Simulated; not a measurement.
Two members of one family (C nanocrystals, hexagonal, H-capped), computed with an electronic-structure code in the gas phase. A negative affinity means that the extra electron isn't bound at that geometry and level; within about 0.2 eV of zero the sign isn't settled. Binding counts from free atoms in the multiplicity of their measured ground term, without zero-point energy. Sets without diffuse functions give affinities that are too small. A dash marks a value that wasn't run or was left out as unsound. The structures are stationary points that may keep the symmetry of their start. Remarks come from the PBE and PBE0 runs and from stability tests at other levels; not every state was tested. A HOMO above zero means that the electron is unbound at that level and held by the basis, or that self-interaction error raises the level; the energy of removing that electron tells which.

First: C28H34 (singlet, charge 0, PBE-D4/def2-SVP geometry).

```xyz
62

C     2.090   -2.087   -1.827
C     1.617   -1.024   -2.821
C     2.538    0.982   -1.534
C     1.270    0.303   -2.123
C     1.097   -2.246   -0.664
C    -0.254   -2.841   -1.164
C     2.157   -0.273    0.645
C     2.428    1.098   -0.013
C     0.835   -0.892    0.053
C     0.226    0.103   -0.988
C    -1.403   -1.866   -0.900
C    -1.128   -0.487   -1.531
C     1.267    2.043    0.347
C    -0.062    1.466   -0.261
C    -0.713    2.461   -1.237
C    -2.283    0.486   -1.233
C    -1.995    1.855   -1.862
C     2.064   -0.097    2.168
C    -0.207   -1.106    1.181
C    -1.550   -1.680    0.615
C     0.879    0.825    2.490
C     1.177    2.200    1.871
C    -0.464    0.231    1.919
C    -1.080    1.191    0.871
C    -2.709   -0.733    0.959
C    -2.418    0.619    0.293
C    -1.485    0.000    3.044
C    -2.817   -0.565    2.481
H     2.225   -3.064   -2.339
H     3.093   -1.815   -1.434
H     2.393   -0.841   -3.593
H     0.728   -1.398   -3.374
H     3.450    0.409   -1.805
H     2.674    1.996   -1.965
H     0.817    0.971   -2.887
H     1.544   -2.932    0.090
H    -0.197   -3.075   -2.247
H    -0.470   -3.802   -0.653
H     3.009   -0.949    0.417
H     3.373    1.514    0.400
H    -2.351   -2.273   -1.316
H    -1.058   -0.607   -2.634
H     1.467    3.036   -0.115
H     0.014    2.761   -2.019
H    -0.946    3.389   -0.671
H    -3.225    0.068   -1.651
H    -1.880    1.733   -2.961
H    -2.867    2.526   -1.713
H     3.005    0.351    2.551
H     1.962   -1.078    2.675
H     0.209   -1.837    1.903
H    -1.750   -2.672    1.076
H     0.779    0.929    3.591
H     2.143    2.586    2.263
H     0.410    2.947    2.154
H    -1.305    2.155    1.369
H    -3.657   -1.151    0.555
H    -3.251    1.320    0.520
H    -1.042   -0.692    3.793
H    -1.654    0.962    3.574
H    -3.058   -1.545    2.944
H    -3.667    0.110    2.719
```

| level | HOMO (eV) | LUMO (eV) | gap (eV) | vertical EA (eV) | binding per atom (eV) |
| --- | --- | --- | --- | --- | --- |
| PBE-D4/def2-SVP | -5.44 | 0.28 | 5.72 | -1.65 | 5.02 |
| r2SCAN-D4/def2-SVP | -5.64 | 0.72 | 6.36 | – | 4.90 |
| PBE0-D4/def2-SVP | -6.63 | 1.15 | 7.78 | -2.12 | 4.97 |

Remarks: HOMO above zero (-1 doublet).

Second: C30H34 (singlet, charge 0, PBE-D4/def2-SVP geometry).

Cartesian coordinates in Å:
```
C 0.791 0.213 2.936
C 1.800 0.275 1.780
C 1.403 -2.239 2.132
C 2.170 -1.182 1.320
C 0.809 2.522 1.030
C 1.200 1.079 0.589
C 2.211 1.113 -0.594
C 1.810 -1.345 -0.162
C 2.579 -0.349 -1.039
C 1.609 1.878 -1.781
C 2.207 -0.600 -2.508
C -0.471 -0.511 2.449
C -0.103 -1.969 1.990
C -1.475 1.732 1.703
C -0.702 2.751 0.850
C -1.120 0.276 1.273
C -0.086 0.335 0.104
C -0.497 -2.143 0.519
C 0.290 -1.137 -0.351
C -1.070 2.556 -0.630
C -0.709 1.113 -1.100
C 0.342 1.147 -2.247
C -0.089 -1.310 -1.840
C 0.708 -0.315 -2.692
C -2.383 -0.477 0.760
C -2.003 -1.935 0.311
C -3.006 0.281 -0.421
C -1.981 0.343 -1.562
C -2.332 -2.171 -1.171
C -1.600 -1.114 -2.012
H 1.229 -0.307 3.810
H 0.547 1.229 3.299
H 2.718 0.805 2.114
H 1.716 -2.237 3.194
H 1.639 -3.252 1.741
H 3.263 -1.341 1.438
H 1.091 2.698 2.088
H 1.375 3.278 0.448
H 3.127 1.636 -0.240
H 2.062 -2.381 -0.484
H 3.667 -0.517 -0.894
H 1.380 2.924 -1.500
H 2.342 1.960 -2.609
H 2.823 0.019 -3.192
H 2.420 -1.658 -2.772
H -1.216 -0.557 3.274
H -0.673 -2.704 2.599
H -1.245 1.891 2.777
H -2.565 1.914 1.609
H -0.964 3.783 1.169
H -0.226 -3.172 0.191
H -0.547 3.312 -1.250
H -2.151 2.757 -0.777
H -0.112 1.694 -3.102
H 0.179 -2.347 -2.148
H 0.428 -0.458 -3.757
H -3.111 -0.523 1.599
H -2.551 -2.669 0.938
H -3.317 1.299 -0.116
H -3.938 -0.214 -0.758
H -2.414 0.898 -2.423
H -1.995 -3.186 -1.471
H -3.425 -2.143 -1.351
H -1.854 -1.248 -3.085
```

Task: Estimate how these quantities change from the first to the second (second minus first).

Result: 
```json
{"level": "PBE-D4/def2-SVP", "Δ HOMO (eV)": "0.15", "Δ LUMO (eV)": "0.01", "Δ gap (eV)": "-0.15", "Δ vertical EA (eV)": "0.03", "Δ binding per atom (eV)": "0.09"}
{"level": "r2SCAN-D4/def2-SVP", "Δ HOMO (eV)": "0.16", "Δ LUMO (eV)": "0.02", "Δ gap (eV)": "-0.14", "Δ vertical EA (eV)": "–", "Δ binding per atom (eV)": "0.09"}
{"level": "PBE0-D4/def2-SVP", "Δ HOMO (eV)": "0.17", "Δ LUMO (eV)": "0.01", "Δ gap (eV)": "-0.16", "Δ vertical EA (eV)": "0.02", "Δ binding per atom (eV)": "0.09"}
```

Remarks: HOMO above zero (-1 doublet).

Wall times with 62 to 64 atoms in the input: r2SCAN-D4/def2-SVP single point (2 runs), 7.5 to 14 s each; PBE-D4/def2-SVP single point (6 runs), 7.5 to 23 s each; PBE0-D4/def2-SVP single point (8 runs), 7 to 23 s each; PBE-D4/def2-SVP relaxation (2 runs), 28 to 35 s each. They ran on one NVIDIA H100 GPU, with 2 threads of AMD EPYC 7R13. Launch command: `dft run in.yaml --threads 2 --pin off --events-out ev --progress --plain --max-ram 32768MiB --backend cuda --devices 0, --max-vram 18GiB`. The times give a sense of scale, and aren't a controlled comparison. The hosts and some GPUs were shared with other jobs. The program was a development build.
